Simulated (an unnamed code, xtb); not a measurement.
One start, two levels: [disiloxane]+ (intended: bonds 6 H–Si, 2 O–Si), every atom displaced at random, sigma 0.20 A.

```xyz
9

Si     0.3533     1.1738    -1.0616
O     -0.1508     0.1359    -0.0736
Si    -0.3211    -1.2484     0.9720
H      0.6619     0.6561    -2.5702
H     -1.0435     1.7482    -1.1578
H      1.5148     1.9373    -0.4203
H      0.7976    -1.0904     2.2465
H      0.0475    -2.5145     0.5709
H     -1.8598    -0.7980     1.4941
```
Charge +1, spin multiplicity 2.

With GFN2-xTB in xtb 6.7.1 the first stationary point (minimum) lies 31.1 kcal/mol below the start; the intended bonds are there; point group C2v.

**Question.** What does PBE0/def2-TZVP, unrestricted (unnamed code) give from the same start?

**Answer.** The same connectivity: the first stationary point (minimum) lies 37.3 kcal/mol below the start; the intended bonds are there; point group C2.
Distances (Å): Si1–O2 1.663, Si1–H4 1.477, Si1–H5 1.525, Si1–H6 1.475, O2–Si3 1.664, Si3–H7 1.475, Si3–H8 1.525, Si3–H9 1.477; angles (°): O2–Si1–H4 108.4, O2–Si1–H5 95.5, O2–Si1–H6 110.7, H4–Si1–H5 109.8, H4–Si1–H6 118.7, H5–Si1–H6 111.2, Si1–O2–Si3 163.5, O2–Si3–H7 110.7, O2–Si3–H8 95.5, O2–Si3–H9 108.5, H7–Si3–H8 111.2, H7–Si3–H9 118.7, H8–Si3–H9 109.8. GFN2-xTB: This xTB method has no spin polarisation; the multiplicity only sets the occupations.
PBE0: Another start of this set ends 4.78 kcal/mol lower at this level (bonds 2 H–O, 4 H–Si, 1 O–Si, 1 Si–Si; C1).
PBE0: <S²> = 0.76. Bonds are judged by distance (1.2 times the sum of covalent radii, 1.32 for bridging hydrogen, 1.5 where pieces are held stiffly; atoms across a flat four-ring of two O, N, S or halogen bridges, and doubly bridged s-block atoms, are not joined).
